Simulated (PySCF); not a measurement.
Cost against size for one kind of job: PBE0-D3(BJ)/def2-SVP geometry optimisation, gas phase (PySCF); work: geometry optimisation from a GFN2-xTB start. Hardware: one thread, Arm Neoverse V1, shared host. Other jobs ran on the host; a repeat could differ by tens of per cent or more.

```
         species (SMILES)  atoms  electrons  basis functions  SCF cycles  gradient evaluations  wall time
                 NC(=S)CF      9         48               94          64                     9       24 s
                  C=C=CCN     12         38              105          30                     5       16 s
             C=CO[SiH2]Br     10         74              117         120                    21    1.9 min
             C=CP(C)(C)=N     16         56              138          28                     4          ?
         c1ccc2n[se]nc2c1     13         88              164          44                     6          ?
      [Br][GeH2][CH]1CCC1     15        100              165          37                     6    1.8 min
       OC[C@H](F)c1ccccc1     19         74              185          46                     7    2.1 min
[SiH3]O[SiH2]C[SiH]1NCCN1     23         96              208         217                    33     15 min
```

Estimate the withheld figures.

`C=CP(C)(C)=N`: 26 s; `c1ccc2n[se]nc2c1`: 89 s.

With all rows, how does the wall time grow with the number of basis functions N?

A straight line through log(time) against log(N) has slope 3.7 between N = 94 and 208, and the rows scatter about it by a factor of about 2.3 (standard error of the fit). This is a fit to these rows, whose iteration counts differ, not the method's formal scaling.

Which species took longest, and how many times the shortest run?

`[SiH3]O[SiH2]C[SiH]1NCCN1`, at 15 min: about 56 times the shortest (16 s).
